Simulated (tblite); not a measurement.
Record of a relaxation.

Compound: C5H11BNSi (doublet state).
Atom-mapped SMILES: `[CH2:1]=[CH:2][CH2:3][NH:4][BH:5]/[C:6]=[CH:7]\[SiH3:8]` (hydrogens: H9, H10 on C1; H11 on C2; H12, H13 on C3; H14 on N4; H15 on B5; H16 on C7; H17, H18, H19 on Si8)
Bond orders are those of one Lewis drawing.

Computed with GFN2-xTB (tblite), gas phase: L-BFGS steps from a force-field or distance-geometry start until the largest atomic force falls under 0.01 eV/Å. 6 of its 212 geometries are shown.

Step 0: E = -599.0553 eV, largest atomic force 2.745 eV/Å
```
atom  x, y, z in Å  |  force x, y, z in eV/Å
C1     -3.135    1.381    0.092   -0.255  -1.141  -0.632
C2     -2.912    0.111   -0.282    0.613   1.307   1.309
C3     -1.686   -0.542    0.345   -0.379  -0.411  -0.749
N4     -0.744   -0.952   -0.701    0.812  -1.365   0.265
B5      0.413   -1.588    0.074    0.594  -0.105  -0.908
C6      1.831   -0.963    0.029   -2.288   1.327   0.733
C7      2.124    0.263    0.436   -0.274  -1.535  -0.719
Si8     3.876    0.854    0.333    0.985  -0.392   0.156
H9     -2.419    1.797    0.796   -0.602   0.386  -0.298
H10    -3.996    1.934   -0.291    0.570  -0.031   0.364
H11    -3.552   -0.422   -0.966    0.210  -0.108   0.052
H12    -1.159    0.181    0.994   -0.346  -0.357  -0.182
H13    -1.949   -1.453    0.924   -0.321   0.462   0.238
H14    -1.195   -1.725   -1.243    0.398   0.977   0.270
H15     0.138   -2.563    0.697    0.291   0.199   0.046
H16     1.366    0.912    0.844   -0.026   0.142   0.188
H17     3.982    2.297    0.232   -0.013   0.219   0.025
H18     4.525    0.316    1.556   -0.011   0.278  -0.169
H19     4.482    0.173   -0.817    0.040   0.149   0.011
```

Step 42: E = -600.7681 eV, largest atomic force 0.305 eV/Å
```
atom  x, y, z in Å  |  force x, y, z in eV/Å
C1     -3.243    1.387   -0.121    0.056   0.015  -0.049
C2     -2.864    0.161   -0.421   -0.015  -0.135   0.071
C3     -1.977   -0.660    0.469    0.183  -0.152  -0.021
N4     -0.909   -1.367   -0.205    0.202   0.101  -0.205
B5      0.489   -1.334   -0.049    0.077   0.053   0.093
C6      1.299   -0.329    0.686   -0.080  -0.009  -0.003
C7      2.296    0.404    1.061   -0.250   0.090   0.112
Si8     3.932    0.722    0.139   -0.046   0.030   0.131
H9     -2.866    1.875    0.761   -0.071   0.121   0.007
H10    -3.927    1.931   -0.746   -0.009   0.125   0.021
H11    -3.254   -0.326   -1.302    0.067  -0.102  -0.099
H12    -1.556   -0.018    1.243    0.111  -0.038   0.024
H13    -2.610   -1.425    0.954   -0.047   0.126   0.083
H14    -1.258   -2.044   -0.865   -0.151  -0.073   0.033
H15     1.103   -2.241   -0.505   -0.107  -0.027   0.005
H16     2.304    0.888    2.040    0.043  -0.153   0.017
H17     4.057    2.140   -0.211   -0.001  -0.008  -0.039
H18     4.946    0.388    1.155    0.020   0.018  -0.137
H19     4.031   -0.143   -1.030    0.019   0.017  -0.044
```

Step 84: E = -601.0126 eV, largest atomic force 0.163 eV/Å
```
atom  x, y, z in Å  |  force x, y, z in eV/Å
C1     -3.062    1.479   -0.229   -0.013  -0.021  -0.050
C2     -2.556    0.283   -0.465    0.012  -0.034   0.002
C3     -1.516   -0.364    0.400    0.105   0.027  -0.013
N4     -0.843   -1.471   -0.231    0.025  -0.051   0.013
B5      0.505   -1.840   -0.048   -0.075  -0.024   0.007
C6      1.385   -0.968    0.753   -0.028   0.000  -0.023
C7      2.200   -0.117    1.270    0.102  -0.014  -0.029
Si8     3.388    0.926    0.200   -0.069   0.112   0.096
H9     -2.718    2.088    0.590   -0.021  -0.008   0.024
H10    -3.843    1.891   -0.841   -0.021   0.078  -0.057
H11    -2.899   -0.309   -1.302   -0.067  -0.005  -0.015
H12    -0.763    0.373    0.685    0.058   0.020   0.060
H13    -2.011   -0.695    1.330   -0.008  -0.062   0.003
H14    -1.467   -2.079   -0.737   -0.052  -0.017  -0.016
H15     0.891   -2.853   -0.507   -0.041   0.024   0.015
H16     2.273    0.044    2.342    0.111   0.011   0.013
H17     2.917    2.314    0.268    0.014   0.027  -0.021
H18     4.747    0.868    0.749   -0.036  -0.050   0.024
H19     3.363    0.441   -1.175    0.001  -0.015  -0.032
```

Step 127: E = -601.0517 eV, largest atomic force 0.044 eV/Å
```
atom  x, y, z in Å  |  force x, y, z in eV/Å
C1     -2.984    1.511   -0.358    0.021  -0.006  -0.017
C2     -2.520    0.281   -0.477    0.011  -0.021   0.008
C3     -1.576   -0.383    0.489    0.006   0.007   0.011
N4     -0.910   -1.523   -0.087    0.000   0.009  -0.002
B5      0.456   -1.851   -0.012    0.002   0.013  -0.031
C6      1.427   -0.998    0.701   -0.016  -0.010  -0.013
C7      2.354   -0.259    1.201   -0.005   0.009   0.043
Si8     3.321    1.048    0.206   -0.015  -0.005   0.020
H9     -2.692    2.158    0.452    0.032  -0.018   0.020
H10    -3.679    1.927   -1.067   -0.010   0.000  -0.016
H11    -2.836   -0.344   -1.303   -0.019   0.023  -0.010
H12    -0.819    0.325    0.835   -0.006   0.000   0.003
H13    -2.162   -0.698    1.371   -0.005   0.001   0.014
H14    -1.551   -2.150   -0.549    0.006  -0.015   0.001
H15     0.818   -2.849   -0.522   -0.016  -0.018   0.004
H16     2.646   -0.320    2.248    0.018   0.030  -0.013
H17     2.747    2.371    0.485    0.003  -0.019  -0.009
H18     4.715    1.028    0.658    0.000  -0.005   0.007
H19     3.236    0.734   -1.217   -0.009   0.023  -0.019
```

Step 169: E = -601.0771 eV, largest atomic force 0.100 eV/Å
```
atom  x, y, z in Å  |  force x, y, z in eV/Å
C1     -2.489    1.578   -0.485    0.030  -0.090  -0.002
C2     -2.395    0.262   -0.425   -0.015   0.098  -0.009
C3     -1.570   -0.498    0.578   -0.024   0.023  -0.027
N4     -0.960   -1.673    0.009    0.013  -0.005  -0.017
B5      0.413   -1.976   -0.039   -0.001   0.002  -0.024
C6      1.402   -1.088    0.607   -0.014   0.004   0.023
C7      2.266   -0.283    1.122   -0.004  -0.012  -0.004
Si8     3.013    1.224    0.228   -0.034   0.017  -0.017
H9     -1.962    2.224    0.199    0.021  -0.059  -0.025
H10    -3.102    2.071   -1.222   -0.012  -0.013   0.023
H11    -2.949   -0.355   -1.125    0.040   0.021   0.032
H12    -0.774    0.135    0.975   -0.022   0.041   0.016
H13    -2.229   -0.781    1.416   -0.014  -0.033   0.007
H14    -1.628   -2.304   -0.411   -0.007   0.040   0.018
H15     0.734   -2.970   -0.581    0.048   0.019   0.018
H16     2.631   -0.396    2.141    0.008   0.003   0.012
H17     2.510    2.447    0.868   -0.013  -0.026   0.020
H18     4.473    1.200    0.372   -0.028  -0.039  -0.014
H19     2.604    1.194   -1.173    0.028   0.007  -0.030
```

Step 211: E = -601.1060 eV, largest atomic force 0.010 eV/Å
```
atom  x, y, z in Å  |  force x, y, z in eV/Å
C1     -1.870    1.480   -0.602   -0.001  -0.009   0.000
C2     -2.308    0.269   -0.318    0.003   0.006   0.003
C3     -1.668   -0.639    0.696    0.004   0.000   0.000
N4     -1.014   -1.753    0.046    0.000  -0.006   0.000
B5      0.374   -1.962   -0.059   -0.002  -0.001   0.003
C6      1.317   -1.066    0.640   -0.001   0.001   0.000
C7      2.137   -0.201    1.125    0.003   0.001  -0.004
Si8     2.693    1.370    0.201   -0.009  -0.003  -0.004
H9     -1.026    1.908   -0.086    0.000   0.004   0.000
H10    -2.334    2.095   -1.356    0.003   0.001   0.007
H11    -3.150   -0.153   -0.853    0.008   0.002  -0.006
H12    -0.916   -0.091    1.265   -0.001   0.005   0.005
H13    -2.438   -1.010    1.389   -0.001  -0.004  -0.005
H14    -1.658   -2.355   -0.443   -0.006  -0.003  -0.003
H15     0.757   -2.885   -0.679   -0.001   0.002   0.002
H16     2.582   -0.298    2.113    0.002   0.004   0.000
H17     2.452    2.514    1.090   -0.005  -0.003  -0.006
H18     4.129    1.272   -0.077    0.004   0.001   0.002
H19     1.931    1.516   -1.037    0.001   0.000   0.005
```

Task: Summarise the path.

Result: The energy falls by 197.86 kJ/mol from step 0 to step 211; nine tenths of that is first reached at step 62. It rises by more than 0.2 meV at steps 23 and 173. The largest force goes from 2.745 to 0.010 eV/Å. Among the bonds N4–B5 changes most, from 1.532 to 1.408 Å; the atoms move by 1.415 Å rms after alignment.

What follows is the cost of the whole relaxation. On one thread of an Arm Neoverse V2, no GPU, shared host with 96 logical CPUs at a one-minute load of 65, this took 1.5 s.
